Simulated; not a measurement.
System: pyrazole, C₃H₄N₂ (charge 0, singlet). SMILES: c1cn[nH]c1
Geometry: optimised at B3LYP-D3(BJ)/def2-TZVP.

Computed values are from the program. Correlated levels leave the core frozen unless marked. Open shells are spin-unrestricted. No spin-orbit coupling. No relativistic terms. Basis-set limits of correlation are two-point, X^-3; Hartree-Fock from the larger set (for Q and 5 zeta extrapolated as (X+1)exp(-9√X)).

### Question
What is the total energy at CCSD(T)/CBS(cc-pVQZ,cc-pV5Z)?

### Answer
-225.9217 Eh.

### Question
What is the atomisation energy De at CCSD(T)/CBS(cc-pVQZ,cc-pV5Z)?

### Answer
3915.8 kJ/mol.

### Question
What is the T1 diagnostic at CCSD/cc-pV5Z?

### Answer
0.012.

### Question
What is the dipole moment at CCSD(T)/aug-cc-pVDZ?

### Answer
2.28 D.
